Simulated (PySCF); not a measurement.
Species: AuCl3(SMe2), C2H6AuCl3S (singlet state).
Bonds: Au1–Cl2, Au1–Cl3, Au1–Cl4, Au1–S5, S5–C6, S5–C7. Hydrogens: H8, H9, H10 on C6; H11, H12, H13 on C7.

Method: PBE0-D3(BJ)/def2-SVP geometry optimisation, gas phase, def2 core potentials past Kr (PySCF).

Question: How far are the bound atoms from Au1?

Answer: 4 atoms: Cl3 2.286 Å, Cl4 2.313 Å, Cl2 2.313 Å, S5 2.401 Å. The nearest atom not counted as bound is C6, at 3.40 Å (others tie with it).

Question: List the angles at Au1.

Answer: 
```tsv
angle	degrees	distance of the outer atoms (Å)
Cl2–Au1–Cl4	178.5	4.63
Cl3–Au1–S5	178.1	4.69
Cl3–Au1–Cl4	90.2	3.26
Cl2–Au1–Cl3	90.1	3.26
Cl2–Au1–S5	90.0	3.33
Cl4–Au1–S5	89.6	3.32
```

Question: What is the shape at Au1?

Answer: Square planar: angles from 89.6° to 178.5°; τ4 = (360° − α − β)/141° = 0.02 with α and β the two widest (0 for a square, 1 for a tetrahedron). The Au–Cl distances aren't all alike: 2.286 to 2.313 Å.

Question: What are the other bond lengths?

Answer: S5–C6, S5–C7 1.801 Å; C6–H8 and 5 like bonds 1.098 Å.

Question: Give some angles away from the centre.

Answer: Au1–S5–C6 107.0°, C6–S5–C7 100.7°.

Question: What are the rotational constants (commonest isotopes, rigid rotor)?

Answer: A = 1104, B = 782.6, C = 474.9 MHz: an asymmetric top.

Point group: Cs (tolerance 0.08 Å). Charge 0, singlet. No PBE0-D3(BJ)/def2-SVP frequencies stand behind this structure, so it isn't proved a minimum.

The PBE0-D3(BJ)/def2-SVP geometry optimisation behind this (13 atoms in its input) took 1.8 min of wall time on one thread of Arm Neoverse V2, with a peak memory of 0.72 GiB. The host was shared with other jobs, which can slow a run.
